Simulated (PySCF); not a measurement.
## Electron correlation in Sc (scandium, neutral)

[Ar] 3d3, high-spin 4F determinant (an excited configuration). Computed with PySCF 2.14 in x2c-TZVPPall with one added diffuse shell each of s, p, d, f type (7s6p5d3f1g, 80 functions), with scalar relativity by spin-free X2C-1e. Frozen: [Ar]; 3 electrons correlated.

```json
{"level": "CCSD", "correlation energy (mhartree)": "-41.37"}
{"level": "(T)", "correlation energy (mhartree)": "-2.47"}
{"level": "CCSD(T)", "correlation energy (mhartree)": "-43.84"}
```

Diagnostics: T1 = 0.055, D1 = 0.0782, largest double amplitude 0.075.

T1 exceeds 0.03, a sign that the reference determinant is poor.

Cost of the coupled-cluster step: of the order of 10 core-seconds, for 3 correlated electrons.
